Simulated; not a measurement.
Program: an electronic-structure code.

Input file:

```yaml
crystal:
  periodic: [false, false, false]
  atoms:
    - { symbol: B, position_ang: [0.034734, 0.140458, 0.347757] }
    - { symbol: C, position_ang: [-0.024602, 0.415665, 1.908978] }
    - { symbol: H, position_ang: [-0.926061, 0.040575, 2.386327] }
    - { symbol: H, position_ang: [0.84066, 0.042236, 2.451965] }
    - { symbol: H, position_ang: [-0.028321, 1.498674, 2.048392] }
    - { symbol: H, position_ang: [1.073694, 0.205369, -0.232267] }
    - { symbol: H, position_ang: [-0.967835, 0.189589, -0.301293] }
    - { symbol: O, position_ang: [0.021188, -2.112818, 0.418325] }
    - { symbol: Si, position_ang: [-0.966437, -3.0889, -0.499825] }
    - { symbol: H, position_ang: [-0.494772, -4.483425, -0.398382] }
    - { symbol: H, position_ang: [-2.358467, -3.027847, -0.021862] }
    - { symbol: H, position_ang: [-0.879438, -2.611734, -1.882709] }
    - { symbol: H, position_ang: [0.294057, -2.417543, 1.273493] }
magnetization:
  spin_polarized: true
  initial_magnetization: 1
basis:
  gaussian: { orbitals: "6-31G*" }
hamiltonian:
  xc: hf
neb:
  order_check: false
  images: 9
  f_tol: 0.05
  max_iterations: 8
  optimiser: lbfgs
  climbing: immediate
  final_atoms:
    - { symbol: B, position_ang: [-0.02195869, -0.41046061, -1.09034136] }
    - { symbol: C, position_ang: [0.16522295, -0.08033416, 2.98395405] }
    - { symbol: H, position_ang: [-0.80698434, -0.52391036, 3.16646882] }
    - { symbol: H, position_ang: [0.63889608, 0.15155098, 3.93064996] }
    - { symbol: H, position_ang: [0.04505221, 0.83065303, 2.40906668] }
    - { symbol: H, position_ang: [0.98231544, 0.19701615, -1.29328147] }
    - { symbol: H, position_ang: [-1.06204649, 0.15702026, -0.92790971] }
    - { symbol: O, position_ang: [0.0326341, -1.75223368, -1.04906129] }
    - { symbol: Si, position_ang: [-1.05131707, -2.97654074, -0.81608824] }
    - { symbol: H, position_ang: [-0.59216239, -3.80276512, 0.31054856] }
    - { symbol: H, position_ang: [-2.38650324, -2.42581852, -0.52096867] }
    - { symbol: H, position_ang: [-1.11012437, -3.79564537, -2.03686367] }
    - { symbol: H, position_ang: [0.7853758, -0.77823285, 2.43272535] }
  initial_path:
    images:
      - { positions_ang: [[0.034734, 0.140458, 0.347757], [-0.024602, 0.415665, 1.908978], [-0.926061, 0.040575, 2.386327], [0.84066, 0.042236, 2.451965], [-0.028321, 1.498674, 2.048392], [1.073694, 0.205369, -0.232267], [-0.967835, 0.189589, -0.301293], [0.021188, -2.112818, 0.418325], [-0.966437, -3.0889, -0.499825], [-0.494772, -4.483425, -0.398382], [-2.358467, -3.027847, -0.021862], [-0.879438, -2.611734, -1.882709], [0.294057, -2.417543, 1.273493]] }
      - { positions_ang: [[0.0313245, 0.1098843, 0.27535428], [-0.01736571, 0.33520901, 1.91429505], [-0.93950659, -0.02300107, 2.37042077], [0.82618254, -0.10682993, 2.42516127], [0.0285979, 1.40599072, 2.09738256], [1.06894512, 0.15744453, -0.30697148], [-0.97643793, 0.15040929, -0.36355716], [-0.02801956, -2.01223838, 0.44373363], [-0.94974002, -3.04311622, -0.4726281], [-0.41616694, -4.40196179, -0.35028307], [-2.33931683, -3.04070856, -0.00679997], [-0.87500632, -2.58931059, -1.86185878], [0.20490985, -2.1514723, 1.33464999]] }
      - { positions_ang: [[0.02791501, 0.0793106, 0.20295157], [-0.01012943, 0.25475302, 1.91961209], [-0.95295219, -0.08657715, 2.35451454], [0.81170508, -0.25589585, 2.39835753], [0.08551681, 1.31330743, 2.14637312], [1.06419624, 0.10952005, -0.38167596], [-0.98504087, 0.11122959, -0.42582132], [-0.07722711, -1.91165877, 0.46914227], [-0.93304305, -2.99733243, -0.4454312], [-0.33756189, -4.32049859, -0.30218413], [-2.32016666, -3.05357013, 0.00826207], [-0.87057464, -2.56688718, -1.84100855], [0.1157627, -1.8854016, 1.39580698]] }
      - { positions_ang: [[0.02450551, 0.0487369, 0.13054885], [-0.00289314, 0.17429702, 1.92492914], [-0.96639778, -0.15015322, 2.3386083], [0.79722761, -0.40496178, 2.3715538], [0.14243571, 1.22062415, 2.19536369], [1.05944735, 0.06159558, -0.45638045], [-0.9936438, 0.07204988, -0.48808547], [-0.12643467, -1.81107915, 0.4945509], [-0.91634607, -2.95154865, -0.4182343], [-0.25895683, -4.23903538, -0.2540852], [-2.30101649, -3.06643169, 0.0233241], [-0.86614295, -2.54446376, -1.82015833], [0.02661555, -1.6193309, 1.45696396]] }
      - { positions_ang: [[0.02109601, 0.0181632, 0.05814614], [0.00434314, 0.09384103, 1.93024618], [-0.97984337, -0.21372929, 2.32270207], [0.78275015, -0.55402771, 2.34475007], [0.19935461, 1.12794086, 2.24435425], [1.05469847, 0.01367111, -0.53108493], [-1.00224673, 0.03287017, -0.55034963], [-0.17564223, -1.71049953, 0.51995954], [-0.8996491, -2.90576486, -0.3910374], [-0.18035177, -4.15757218, -0.20598626], [-2.28186631, -3.07929325, 0.03838613], [-0.86171127, -2.52204035, -1.79930811], [-0.06253161, -1.3532602, 1.51812095]] }
      - { positions_ang: [[0.01768652, -0.0124105, -0.01425658], [0.01157943, 0.01338504, 1.93556323], [-0.99328897, -0.27730537, 2.30679584], [0.76827269, -0.70309363, 2.31794633], [0.25627352, 1.03525758, 2.29334481], [1.04994959, -0.03425337, -0.60578941], [-1.01084967, -0.00630953, -0.61261379], [-0.22484978, -1.60991992, 0.54536817], [-0.88295212, -2.85998108, -0.3638405], [-0.10174672, -4.07610897, -0.15788733], [-2.26271614, -3.09215482, 0.05344816], [-0.85727959, -2.49961694, -1.77845789], [-0.15167876, -1.0871895, 1.57927794]] }
      - { positions_ang: [[0.00975748, -0.09202052, -0.22947354], [0.04230813, -0.0053588, 2.14524139], [-0.95602804, -0.32662636, 2.47873044], [0.74239737, -0.53216471, 2.64048706], [0.21402926, 0.99433667, 2.31648918], [1.03642276, 0.01200054, -0.74328782], [-1.02108903, 0.02635642, -0.67567297], [-0.17335301, -1.63838267, 0.22648228], [-0.91662511, -2.88329301, -0.45429005], [-0.19982985, -4.0214402, -0.06420015], [-2.28747356, -2.95888756, -0.0614352], [-0.90784854, -2.75882263, -1.83013904], [0.03573215, -1.02539817, 1.74996742]] }
      - { positions_ang: [[0.00182843, -0.17163055, -0.44469049], [0.07303684, -0.02410264, 2.35491956], [-0.91876712, -0.37594736, 2.65066503], [0.71652205, -0.36123579, 2.96302779], [0.171785, 0.95341576, 2.33963356], [1.02289593, 0.05825444, -0.88078623], [-1.0313284, 0.05902238, -0.73873216], [-0.12185623, -1.66684542, -0.09240361], [-0.9502981, -2.90660494, -0.5447396], [-0.29791298, -3.96677143, 0.02948702], [-2.31223098, -2.8256203, -0.17631857], [-0.9584175, -3.01802831, -1.8818202], [0.22314306, -0.96360684, 1.9206569]] }
      - { positions_ang: [[-0.00610061, -0.25124057, -0.65990745], [0.10376554, -0.04284648, 2.56459772], [-0.88150619, -0.42526836, 2.82259963], [0.69064672, -0.19030686, 3.28556851], [0.12954073, 0.91249485, 2.36277793], [1.0093691, 0.10450835, -1.01828465], [-1.04156776, 0.09168834, -0.80179134], [-0.07035945, -1.69530818, -0.4112895], [-0.98397109, -2.92991688, -0.63518915], [-0.39599612, -3.91210266, 0.1231742], [-2.3369884, -2.69235304, -0.29120194], [-1.00898645, -3.277234, -1.93350136], [0.41055397, -0.90181551, 2.09134639]] }
      - { positions_ang: [[-0.01402965, -0.33085059, -0.8751244], [0.13449425, -0.06159032, 2.77427588], [-0.84424527, -0.47458936, 2.99453423], [0.6647714, -0.01937794, 3.60810924], [0.08729647, 0.87157394, 2.38592231], [0.99584227, 0.15076225, -1.15578306], [-1.05180713, 0.1243543, -0.86485053], [-0.01886268, -1.72377093, -0.73017539], [-1.01764408, -2.95322881, -0.72563869], [-0.49407925, -3.85743389, 0.21686138], [-2.36174582, -2.55908578, -0.4060853], [-1.05955541, -3.53643969, -1.98518252], [0.59796489, -0.84002418, 2.26203587]] }
      - { positions_ang: [[-0.02195869, -0.41046061, -1.09034136], [0.16522295, -0.08033416, 2.98395405], [-0.80698434, -0.52391036, 3.16646882], [0.63889608, 0.15155098, 3.93064996], [0.04505221, 0.83065303, 2.40906668], [0.98231544, 0.19701615, -1.29328147], [-1.06204649, 0.15702026, -0.92790971], [0.0326341, -1.75223368, -1.04906129], [-1.05131707, -2.97654074, -0.81608824], [-0.59216239, -3.80276512, 0.31054856], [-2.38650324, -2.42581852, -0.52096867], [-1.11012437, -3.79564537, -2.03686367], [0.7853758, -0.77823285, 2.43272535]] }
```

Run as:

```bash
$ dft run input.yaml --threads 1 --pin off --max-ram 2048MiB --backend cpu --events-out ev --progress --plain --runs-dir out
```

Q: What happens when this is run?

A: The program refused the input.

```
Error: a molecule whose nuclei and cores have a total charge of 42 cannot have a net charge of 0 together with 1 unpaired electrons
```

Run time: the run behind this (13 atoms in its input) lasted 0.1 s of wall time on one thread of AMD EPYC 7R43 (Zen 3). The host was shared, so the time is rough. The program was a development build.
